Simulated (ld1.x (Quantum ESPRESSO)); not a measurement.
# Plane-wave convergence, TM potential for radium (Ra)

ld1.x (Quantum ESPRESSO) 7.5 input, shortened:

```
&input
   title='Ra', zed=88., rel=1, dft='PBE', iswitch=3,
   config='[Rn] 6d0 7s0 7p0'
 /
 &inputp
   pseudotype=2, tm=.true., lloc=-1, rcloc=2.35,
   nlcc=.false.
 /
3
7S  1  0   0.00   0.00  2.95  2.95  0.0
6P  2  1   6.00   0.00  3.00  3.00  0.0
6D  3  2   0.00   0.00  4.20  4.20  0.0
 &test
   configts(1)='6p6 6d0 7s0 7p0'
 /
```

The pseudo-atom Hamiltonian at the reference potential is diagonalised in spherical Bessel functions j_l(qr) that vanish at 20 bohr, with q² up to the cutoff. All-electron valence levels (Ry): 7s -0.9256, 6p -2.1064, 7p -0.6332, 6d -0.8580.

**Question.** How do the lowest levels (Ry) of each channel move with the cutoff, and are there ghosts?

**Answer.**

```tsv
cutoff (Ry)	s #1	s #2	p #1	p #2	p #3	d #1	d #2	f #1	Σ f·Δε (mRy)
8	-3.3583	-0.9217	-2.1036	-0.6415	-0.3019	-0.8577	-0.3404	-0.3433	17.0
10	-3.5396	-0.9240	-2.1038	-0.6423	-0.3023	-0.8580	-0.3407	-0.3472	15.4
12	-3.6122	-0.9241	-2.1050	-0.6424	-0.3024	-0.8580	-0.3407	-0.3496	8.3
15	-3.6395	-0.9244	-2.1062	-0.6424	-0.3025	-0.8580	-0.3407	-0.3512	1.2
18	-3.6560	-0.9247	-2.1063	-0.6425	-0.3026	-0.8580	-0.3407	-0.3516	0.4
21	-3.6627	-0.9247	-2.1063	-0.6426	-0.3026	-0.8580	-0.3407	-0.3518	0.4
25	-3.6672	-0.9251	-2.1064	-0.6427	-0.3027	-0.8580	-0.3408	-0.3519	0.2
400	-3.6703	-0.9256	-2.1064	-0.6427	-0.3027	-0.8580	-0.3408	-0.3519	0.0
```

Result: ghost state, extra bound levels that the all-electron valence spectrum of the same l lacks: s at -49.9 eV (a true bound ghost makes a file unfit for plane-wave use); 10 mRy is reached at 12 Ry and 1 mRy at 18 Ry.

Run time: the run behind this took 2.1 s of wall time on one thread (processor not recorded).
